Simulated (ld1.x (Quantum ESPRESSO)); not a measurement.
## Nd (Z = 60): PAW pseudisation with LDA (PZ), scalar-relativistic reference atom.

ld1.x (Quantum ESPRESSO) 7.5 was run on this input:

```
&input
   title='Nd', zed=60., rel=1, dft='PZ', iswitch=3,
   config='[Xe] 4f4 5d0 6s2 6p0',
   nld=4, rlderiv=3.30, eminld=-11.0, emaxld=5.0, deld=0.04
 /
 &inputp
   pseudotype=3, lpaw=.true., tm=.true., lloc=-1, rcloc=2.80,
   nlcc=.true., new_core_ps=.true., rcore=0.65,
   which_augfun='PSQ', rmatch_augfun=0.85,
   file_pseudopw='Nd.UPF', file_wfcaegen='ae.wfc', file_wfcncgen='nc.wfc', file_beta='beta', file_chi='chi', file_wfcusgen='us.wfc'
 /
8
5S  1  0   2.00   0.00  2.70  3.05  0.0
6S  2  0   2.00   0.00  2.70  3.05  0.0
5P  2  1   6.00   0.00  2.25  2.50  0.0
6P  3  1   0.00   0.00  2.25  2.50  0.0
4D  3  2  10.00   0.00  1.00  1.15  0.0
5D  4  2   0.00   0.00  1.00  1.15  0.0
4F  4  3   4.00   0.00  0.80  0.90  0.0
4F  4  3   0.00   2.75  0.80  0.90  0.0
 &test
   configts(1)='4d10 4f4 5s2 5p6 5d0 6s2 6p0'
 /
```

Command:

```bash
ld1.x < Nd.in > Nd.out
```

Output (shortened: banner, matrices, multipoles, cross overlaps and the repeated all-electron block are left out):

```
Program LD1 v.7.5
     --------------------------- All-electron run ----------------------------

     Nd
     scalar relativistic calculation

     atomic number is 60.00
     dft =PZ   lsd =0 sic =0 latt =0  beta=0.20 tr2=1.0E-14
     Exchange-correlation= PZ
                           (   1   1   0   0   0   0   0)
     mesh =1257 r(mesh) = 100.04854 a.u. xmin = -7.00 dx = 0.01250
     1 Ry =  13.60569312 eV, c = 137.03599908

     n l     nl                  e(Ry)          e(Ha)          e(eV)
     1 0     1S 1( 2.00)     -3186.9343     -1593.4671    -43360.4497
     2 0     2S 1( 2.00)      -515.5436      -257.7718     -7014.3279
     2 1     2P 1( 6.00)      -461.0812      -230.5406     -6273.3299
     3 0     3S 1( 2.00)      -111.8103       -55.9052     -1521.2572
     3 1     3P 1( 6.00)       -94.6338       -47.3169     -1287.5578
     4 0     4S 1( 2.00)       -22.2007       -11.1004      -302.0562
     4 1     4P 1( 6.00)       -16.5708        -8.2854      -225.4574
     3 2     3D 1(10.00)       -70.7464       -35.3732      -962.5537
     5 0     5S 1( 2.00)        -2.9819        -1.4909       -40.5707
     5 1     5P 1( 6.00)        -1.6287        -0.8144       -22.1602
     4 2     4D 1(10.00)        -8.5672        -4.2836      -116.5625
     4 3     4F 1( 4.00)        -0.1424        -0.0712        -1.9373
     5 2     5D 1( 0.00)        -0.1514        -0.0757        -2.0596
     6 0     6S 1( 2.00)        -0.2675        -0.1337        -3.6391
     6 1     6P 1( 0.00)        -0.0940        -0.0470        -1.2789

     final scf error:  1.3E-15 reached in  30 iterations

     Etot =  -19234.197787 Ry,   -9617.098894 Ha, -261694.592563 eV

     Ekin =   20467.398839 Ry,   10233.699420 Ha,  278473.147634 eV
     Encl =  -46729.343750 Ry,  -23364.671875 Ha, -635785.110903 eV
     Eh   =    7458.176481 Ry,    3729.088241 Ha,  101473.660461 eV
     Exc  =    -430.429358 Ry,    -215.214679 Ha,   -5856.289755 eV

     normalization and overlap integrals

     s(1S/1S) =  1.000000  <r> =   0.0236  <r2> =    0.0008  r(max) =   0.0151
     s(2S/2S) =  1.000000  <r> =   0.1010  <r2> =    0.0120  r(max) =   0.0857
     s(2P/2P) =  1.000000  <r> =   0.0888  <r2> =    0.0096  r(max) =   0.0693
     s(3S/3S) =  1.000000  <r> =   0.2667  <r2> =    0.0812  r(max) =   0.2449
     s(3P/3P) =  1.000000  <r> =   0.2647  <r2> =    0.0812  r(max) =   0.2389
     s(4S/4S) =  1.000000  <r> =   0.6076  <r2> =    0.4168  r(max) =   0.5659
     s(4P/4P) =  1.000000  <r> =   0.6435  <r2> =    0.4711  r(max) =   0.5875
     s(3D/3D) =  1.000000  <r> =   0.2418  <r2> =    0.0689  r(max) =   0.1956
     s(5S/5S) =  1.000000  <r> =   1.4712  <r2> =    2.4374  r(max) =   1.3240
     s(5P/5P) =  1.000000  <r> =   1.7310  <r2> =    3.4114  r(max) =   1.5003
     s(4D/4D) =  1.000000  <r> =   0.7075  <r2> =    0.5812  r(max) =   0.6176
     s(4F/4F) =  1.000001  <r> =   1.1270  <r2> =    1.8304  r(max) =   0.6657
     s(5D/5D) =  1.000000  <r> =   3.2830  <r2> =   13.3631  r(max) =   2.2663
     s(6S/6S) =  1.000000  <r> =   4.3737  <r2> =   21.7152  r(max) =   3.7365
     s(6P/6P) =  1.000000  <r> =   6.0342  <r2> =   41.7076  r(max) =   5.0438

     ------------------------ End of All-electron run ------------------------

     --------------------- Generating PAW atomic setup --------------------

      Generating local potential from pseudized AE potential:
      Matching radius rcloc =   2.8000

      Local pseudo, rcloc= 2.803 Estimated cut-off energy=     3.15 Ry

      Computing core charge for nlcc:

       r > 0.66 : true rho core
      Core charge pseudized with two Bessel functions
      Integrated core pseudo-charge :  12.08
      Wfc-us  5S rcutus= 3.021  Estimated cut-off energy=     6.41 Ry
      Wfc-us  6S rcutus= 3.021  Estimated cut-off energy=    13.07 Ry
      Wfc-us  5P rcutus= 2.474  Estimated cut-off energy=    13.70 Ry
      Wfc-us  6P rcutus= 2.474  Estimated cut-off energy=    24.30 Ry
      Wfc-us  4D rcutus= 1.140  Estimated cut-off energy=    93.82 Ry
      Wfc-us  5D rcutus= 1.140  Estimated cut-off energy=   164.49 Ry
      Wfc-us  4F rcutus= 0.910  Estimated cut-off energy=   186.71 Ry
      Wfc-us  4F rcutus= 0.910  Estimated cut-off energy=   200.03 Ry

     Required augmentation: PSQ   radius:    0.850000

     Q pseudized with Bessel functions
     Expected ecutrho=     811.5036 due to l1=  3   l2=  3

     Estimated PAW energy = -894.386222 Ryd

     ------------------- End of pseudopotential generation -------------------

     Computing logarithmic derivative in   3.31821
     Computing logarithmic derivative in   3.31821
     Computing the partial wave expansion
     R is outside the sphere for l=    0 j= 0.00
     R is outside the sphere for l=    0 j= 0.00
     R is outside the sphere for l=    1 j= 0.00
     R is outside the sphere for l=    1 j= 0.00
     R is outside the sphere for l=    2 j= 0.00
     R is outside the sphere for l=    2 j= 0.00
     R is outside the sphere for l=    3 j= 0.00
     R is outside the sphere for l=    3 j= 0.00

     ---------------------- Testing the pseudopotential ----------------------

     Nd
     scalar relativistic calculation

     atomic number is 60.00   valence charge is 24.00
     dft = SLA  PZ   NOGX NOGC   lsd =0 sic =0 latt =0  beta=0.20 tr2=1.0E-14
     mesh =1257 r(mesh) = 100.04854 xmin = -7.00 dx = 0.01250

     n l     nl             e AE (Ry)        e PS (Ry)    De AE-PS (Ry)
     3 2     4D   1(10.00)       -8.56719       -8.56726        0.00007
     4 3     4F   1( 4.00)       -0.14239       -0.14245        0.00006
     1 0     5S   1( 2.00)       -2.98189       -2.98195        0.00005
     2 1     5P   1( 6.00)       -1.62875       -1.62880        0.00005
     4 2     5D   1( 0.00)       -0.15137       -0.15141        0.00003
     2 0     6S   1( 2.00)       -0.26747       -0.26749        0.00002
     3 1     6P   1( 0.00)       -0.09400       -0.09402        0.00002

     eps = 7.1E-15  iter =  8

     Etot =  -19234.197787 Ry,   -9617.098894 Ha, -261694.592563 eV
     Etotps =  -894.386229 Ry,    -447.193114 Ha,  -12168.744559 eV

     Ekin =     787.794857 Ry,     393.897429 Ha,   10718.495071 eV
     Encl =   -1681.745338 Ry,    -840.872669 Ha,  -22881.310984 eV
     Ehrt =     429.993518 Ry,     214.996759 Ha,    5850.359848 eV
     Ecxc =    -430.429265 Ry,    -215.214633 Ha,   -5856.288495 eV
     (Ecc =     -33.224391 Ry,     -16.612196 Ha,    -452.040869 eV)

     ---------------------- End of pseudopotential test ----------------------
```

The ghost test of this file was not conclusive. Its overlap operator is not positive definite in a basis up to 400 Ry (lowest eigenvalue s -0.04), so the file is unfit for use: the generalised eigenproblem breaks down once the basis is large enough, and its test numbers describe a broken file.

Generation and configuration tests took about 1.6 s on one core of a shared server CPU.
